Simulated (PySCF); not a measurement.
Ga(F)2(OH)(AsH3) (AsF2GaH4O), SMILES [AsH3].[OH][Ga]([F])[F] (of its parts, which are bonded in the computed structure), neutral, multiplicity 1. Atoms are numbered in the order given.

```xyz
9

Ga     0.0249     0.5287     0.7790
F      1.7547     0.2529     0.9370
F     -1.0146    -0.4634     1.7967
O     -0.5428     2.1508     0.3080
H     -1.4178     2.3447     0.6602
As    -0.0490    -0.9112    -1.3914
H      0.4560    -2.3245    -1.2648
H      0.8098    -0.4644    -2.5456
H     -1.3226    -1.1902    -2.1492
```

Geometry optimised at PBE0-D3(BJ)/def2-SVP. Other conformers were not sampled.

Computed with PBE/pcSseg-1 in PySCF.

GIAO shieldings, no solvent; atoms listed in one row are averaged. δ = σ(ref) − σ: ¹⁹F against CFCl3 (σ = 133.6 ppm); ¹⁷O against H2O (σ = 334.3 ppm); ¹H against TMS (σ = 31.49 ppm); ⁷⁵As against AsH3 (σ = 1870.9 ppm), references at their B3LYP-D3(BJ)/def2-TZVP geometries, non-relativistic.

### Question
Estimate the chemical shifts. (An estimate is asked for; the answer gives what the named calculation found.)

### Answer

| nucleus | atoms | count | δ (ppm) |
|---|---|---|---|
| ¹⁹F | F2 | 1 | -181.1 |
| ¹⁹F | F3 | 1 | -184.0 |
| ¹⁷O | O4 | 1 | 49.6 |
| ¹H | H7, H8, H9 | 3 | 3.88 |
| ¹H | H5 | 1 | 1.47 |
| ⁷⁵As | As6 | 1 | 115.4 |
